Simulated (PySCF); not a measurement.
Constitutional and geometric isomers with formula C3H4O. Gas-phase values, no solvent. One relaxed conformer stands for each flexible species; it need not be the lowest. Strings in code marks are SMILES.

The dipole moment from two functionals at the same geometries (M06-2X/def2-TZVP), both in PySCF: PBE-D3(BJ)/def2-TZVP and B3LYP-D3(BJ)/def2-TZVP. B3LYP has the VWN-RPA correlation part, as in Gaussian. 

| species | PBE-D3(BJ)/def2-TZVP (D) | B3LYP-D3(BJ)/def2-TZVP (D) |
|---|---|---|
| `C#COC` | 1.94 | 1.96 |
| `O1C(C1)=C` | 1.52 | 1.67 |
| `CC#CO` | 1.52 | 1.56 |
| `O1C=C1C` | 2.54 | 2.68 |
| `CC=C=O` | 1.71 | 1.83 |
| `O=C1CC1` | 2.76 | 2.92 |

Over these rows, drawn at random from the members with no instability flagged (it was tested for open shells, ions and some series alone), PBE minus B3LYP-D3(BJ): mean -0.10 D, from -0.16 D to -0.02 D.
